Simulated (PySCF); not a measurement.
## Multinuclear NMR of C4H7FO4Si

Geometry (Å), atoms numbered from 1 in this order:
```xyz
17

O    -2.5333    1.4572    0.1803
C    -2.9070    0.3661    0.4727
O    -2.2011   -0.7664    0.4386
C    -0.8372   -0.7262    0.1205
F    -0.4582   -2.0292    0.2173
C    -0.3728   -0.0398   -1.1606
C     0.4348    0.8464   -0.1853
O     1.7734    0.7996   -0.3032
Si    2.7638   -0.2599    0.4791
O    -0.0808    0.0922    0.9378
H    -3.9228    0.1111    0.8119
H    -1.1412    0.4574   -1.7417
H     0.2518   -0.6782   -1.7788
H     0.0948    1.8864   -0.1205
H     3.9958    0.1797   -0.1585
H     2.4226   -1.6469    0.1594
H     2.7106   -0.0374    1.9199
```

Method: coordinates at the GFN2-xTB level, NMR shieldings at PBE0/pcSseg-1/GIAO, in PySCF (relativity neglected, one computed conformer, fast rotation and ring inversion assumed for equivalent nuclei, gas phase).

(1) Where does ¹⁹F resonate?

(2) Where does ²⁹Si resonate?

(3) What are the ¹⁷O shifts?

Results:

(1) 
```json
{"atoms": "F5", "environment": "fluorine on an sp3 carbon", "σ (ppm)": "247.0", "δ (ppm)": "-62.2"}
```

Shieldings were converted by a linear fit to measured shifts: ¹⁹F: δ = 146.13 − 0.903σ +14.6 on sp3 carbon (rms 6.0 ppm, 223 shifts, 7.0 ppm with the 5 outliers that the fit left out vs CFCl3, solution or neat liquid). A few per cent of atoms miss by over 2 rms, more outside the fitted compound classes.

On a 600 MHz spectrometer ¹⁹F resonates near 564.6 MHz, so 1 ppm is 564.6 Hz.

(2) 
| atoms | environment | σ (ppm) | δ (ppm) |
| --- | --- | --- | --- |
| Si9 | silicon bonded to O, 3 H | 391.6 | -41.9 |

Shieldings were converted by a linear fit to measured shifts: ²⁹Si (scatter 8.9 ppm rms, 25.8 ppm with the 6 outliers that the fit left out vs TMS, solution or neat liquid). Occasional misses reach two or three times the rms, and more in compound classes unlike the fitted ones.

On a 300 MHz spectrometer ²⁹Si resonates near 59.6 MHz, so 1 ppm is 59.6 Hz.

(3) 
```tsv
atoms	environment	σ (ppm)	δ (ppm)
O1	ester carbonyl oxygen	-122.0	377.8
O3	ester alkoxy oxygen	67.2	205.5
O10	ether oxygen	140.4	138.8
O8	oxygen bonded to C, Si	268.7	21.9
```

Shieldings were converted by a linear fit to measured shifts: ¹⁷O: δ = 266.70 − 0.911σ (rms 10.7 ppm, 155 shifts, 12.2 ppm with the 3 outliers that the fit left out vs liquid water, solution or neat liquid). A few per cent of atoms miss by over 2 rms, more outside the fitted compound classes.

On a 600 MHz spectrometer ¹⁷O resonates near 81.3 MHz, so 1 ppm is 81.3 Hz.

Timing: the PBE0/pcSseg-1 NMR shielding run behind this (17 atoms in its input) needed 59 s on one thread of Arm Neoverse V1, with a peak memory of 0.94 GiB. The host was shared with other jobs, which can slow a run.
